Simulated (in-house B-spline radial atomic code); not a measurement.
Inner levels of mendelevium as electrons are removed. A shift is the extra binding of the orbital against the neutral atom ([Rn] 5f13 7s2). The density at the nucleus is averaged over the nuclear charge. Computed with an all-electron radial atomic-structure program (B-spline basis): Dirac-Hartree-Fock, average of the configuration, finite nuclei.

```json
{"ion": "Md74+", "configuration": "[Ar] 3d9", "shift of 3p1/2 (eV)": "4985.97", "shift of 3s1/2 (eV)": "4950.54", "shift of 2p3/2 (eV)": "5299.73", "radius of 3p1/2 (bohr)": "0.11596", "radius of 3s1/2 (bohr)": "0.12441", "radius of 2p3/2 (bohr)": "0.050084", "Σ<r²> (bohr²)": "0.31936", "change of density at nucleus (bohr⁻³)": "-136457"}
{"ion": "Md75+", "configuration": "[Ar] 3d8", "shift of 3p1/2 (eV)": "5175.56", "shift of 3s1/2 (eV)": "5136.04", "shift of 2p3/2 (eV)": "5540.65", "radius of 3p1/2 (bohr)": "0.11555", "radius of 3s1/2 (bohr)": "0.12402", "radius of 2p3/2 (bohr)": "0.050043", "Σ<r²> (bohr²)": "0.30049", "change of density at nucleus (bohr⁻³)": "-131482"}
{"ion": "Md76+", "configuration": "[Ar] 3d7", "shift of 3p1/2 (eV)": "?", "shift of 3s1/2 (eV)": "?", "shift of 2p3/2 (eV)": "?", "radius of 3p1/2 (bohr)": "?", "radius of 3s1/2 (bohr)": "?", "radius of 2p3/2 (bohr)": "?", "Σ<r²> (bohr²)": "?", "change of density at nucleus (bohr⁻³)": "?"}
{"ion": "Md77+", "configuration": "[Ar] 3d6", "shift of 3p1/2 (eV)": "5558.96", "shift of 3s1/2 (eV)": "5510.89", "shift of 2p3/2 (eV)": "6028.97", "radius of 3p1/2 (bohr)": "0.11473", "radius of 3s1/2 (bohr)": "0.12324", "radius of 2p3/2 (bohr)": "0.049958", "Σ<r²> (bohr²)": "0.26395", "change of density at nucleus (bohr⁻³)": "-121312"}
{"ion": "Md78+", "configuration": "[Ar] 3d5", "shift of 3p1/2 (eV)": "5752.76", "shift of 3s1/2 (eV)": "5700.25", "shift of 2p3/2 (eV)": "6276.37", "radius of 3p1/2 (bohr)": "0.11432", "radius of 3s1/2 (bohr)": "0.12285", "radius of 2p3/2 (bohr)": "0.049915", "Σ<r²> (bohr²)": "0.24625", "change of density at nucleus (bohr⁻³)": "-116117"}
{"ion": "Md79+", "configuration": "[Ar] 3d4", "shift of 3p1/2 (eV)": "?", "shift of 3s1/2 (eV)": "?", "shift of 2p3/2 (eV)": "?", "radius of 3p1/2 (bohr)": "?", "radius of 3s1/2 (bohr)": "?", "radius of 2p3/2 (bohr)": "?", "Σ<r²> (bohr²)": "?", "change of density at nucleus (bohr⁻³)": "?"}
{"ion": "Md80+", "configuration": "[Ar] 3d3", "shift of 3p1/2 (eV)": "6144.57", "shift of 3s1/2 (eV)": "6082.78", "shift of 2p3/2 (eV)": "6777.6", "radius of 3p1/2 (bohr)": "0.11351", "radius of 3s1/2 (bohr)": "0.12208", "radius of 2p3/2 (bohr)": "0.049825", "Σ<r²> (bohr²)": "0.21196", "change of density at nucleus (bohr⁻³)": "-105505"}
{"ion": "Md81+", "configuration": "[Ar] 3d2", "shift of 3p1/2 (eV)": "6342.58", "shift of 3s1/2 (eV)": "6275.97", "shift of 2p3/2 (eV)": "7031.44", "radius of 3p1/2 (bohr)": "0.11311", "radius of 3s1/2 (bohr)": "0.12169", "radius of 2p3/2 (bohr)": "0.04978", "Σ<r²> (bohr²)": "0.19535", "change of density at nucleus (bohr⁻³)": "-100088"}
```

(1) Fill in the row of Md76+.

(2) Fill in the row of Md79+.

## Answers

(1) shift of 3p1/2 (eV): 5366.56; shift of 3s1/2 (eV): 5322.82; shift of 2p3/2 (eV): 5783.73; radius of 3p1/2 (bohr): 0.11514; radius of 3s1/2 (bohr): 0.12363; radius of 2p3/2 (bohr): 0.050001; Σ<r²> (bohr²): 0.28202; change of density at nucleus (bohr⁻³): -126434.

(2) shift of 3p1/2 (eV): 5947.96; shift of 3s1/2 (eV): 5890.88; shift of 2p3/2 (eV): 6525.91; radius of 3p1/2 (bohr): 0.11392; radius of 3s1/2 (bohr): 0.12246; radius of 2p3/2 (bohr): 0.04987; Σ<r²> (bohr²): 0.22892; change of density at nucleus (bohr⁻³): -110848.

Run times: 9 timed runs behind this took 0.38 to 2.2 s of wall time each (median 0.61 s), on one thread (processor not recorded).
